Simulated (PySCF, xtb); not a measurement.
Al(F)(Cl)2(OH2) (AlCl₂FH₂O), SMILES O.[Cl][Al]([F])[Cl] (of its parts, which are bonded in the computed structure), neutral, multiplicity 1.

GFN2-xTB (xtb) at its own geometry gives an orbital gap of 6.99 eV and a dipole moment of 5.60 D.

Coordinates come from a ωB97X-D3(BJ)/def2-SVP optimisation.

What does PySCF with PBE/def2-TZVP give? (Estimate from the structure and the level; the computed values follow.)

gap 5.68 eV (levels -7.42 and -1.74 eV), dipole 4.96 D.
